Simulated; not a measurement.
Bonds to the group Y in drum (HSn)5(YSn)O6(HCO2)6. Gas-phase values, no solvent. Each species was relaxed from one start; no search for lower structures was made at this level. In the def2 sets, heavy atoms carry core potentials. All members: neutral, multiplicity 1. Level: CAM-B3LYP-D3(BJ)/def2-SVP // PBE-D3(BJ)/def2-SVP, beside PBE-D3(BJ)/def2-SVP at the same geometries.

```tsv
species	HOMO–LUMO gap, PBE (eV)	HOMO–LUMO gap, CAM-B3LYP-D3(BJ) (eV)
drum (HSn)5(benzylSn)O6(HCO2)6	3.11	6.96
drum (HSn)5(allylSn)O6(HCO2)6	3.46	7.54
drum (HSn)5(tert-butylSn)O6(HCO2)6	3.71	7.92
drum (HSn)5(isopropylSn)O6(HCO2)6	3.83	8.12
drum (HSn)5(n-butylSn)O6(HCO2)6	4.00	8.35
drum (HSn)5(methylSn)O6(HCO2)6	4.15	withheld
```

Problem. Fit y = a + b·x, y being the HOMO–LUMO gap at the first level, to the 5 complete rows by least squares, with x = the PBE value in eV. Give a, b and the rms residual, and predict the withheld value.

Solution. Means of the 5 rows: x̄ = 3.622, ȳ = 7.778 eV. Σ(x − x̄)² = 0.48228 and Σ(x − x̄)(y − ȳ) = 0.75722, so b = 1.570 and a = ȳ − b·x̄ = 2.091 eV. The rms residual is 0.015 eV. At x = 4.15 the line gives 8.61 eV, outside the range of the fitted rows. The run for drum (HSn)5(methylSn)O6(HCO2)6 gave 8.66 eV, so the line is off by 0.05 eV, more than twice the rms residual.

Codes: unnamed code.
